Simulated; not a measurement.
[closo-1-(CCH)B8H7]2- (C2H8B8²⁻). Charge -2, multiplicity 1. Geometry PBE-D4/def2-SVPD, basis def2-TZVPD.

| run | HOMO (eV) | LUMO (eV) |
| --- | --- | --- |
| A | 2.79 | 5.59 |
| B | 2.03 | 5.80 |
| C | 3.57 | 5.77 |
| D | 3.64 | 5.23 |
| E | 2.73 | 5.91 |
| F | 3.24 | 5.83 |

A multiply charged anion in the gas phase is held together partly by the finite basis.

The runs used BHLYP, PBE, PBE0, r2SCAN, r2SCAN0, r2SCANh. Estimate which is which.

A PBE0 (25 % exact exchange); B BHLYP (50 % exact exchange); C r2SCAN (0 % exact exchange); D PBE (0 % exact exchange); E r2SCAN0 (25 % exact exchange); F r2SCANh (10 % exact exchange). Exact exchange lowers occupied and raises empty levels; among semilocal functionals meta-GGAs tend to open the gap a little, and such runs are hard to tell apart. The gap grows from 1.59 eV (PBE) to 3.77 eV (BHLYP). At PBE0-D4/def2-TZVPD, BHLYP-D4/def2-TZVPD, r2SCAN-D4/def2-TZVPD, PBE-D4/def2-TZVPD and others the highest occupied level of the charge -2 singlet lies above zero (up to 3.64 eV). The electron is either unbound and held by the finite basis, or the level is raised by self-interaction error.

Timing: 6 timed runs behind this (inputs of 18 atoms) took 5.5 to 8.5 s of wall time each (median 7.8 s), on 4 threads of AMD EPYC 9R45. Among them: PBE-D4/def2-TZVPD single point, 5.5 s; BHLYP-D4/def2-TZVPD single point, 8.5 s. This isn't a like-for-like benchmark. The hosts were shared, so the times are rough. The program was a development build.
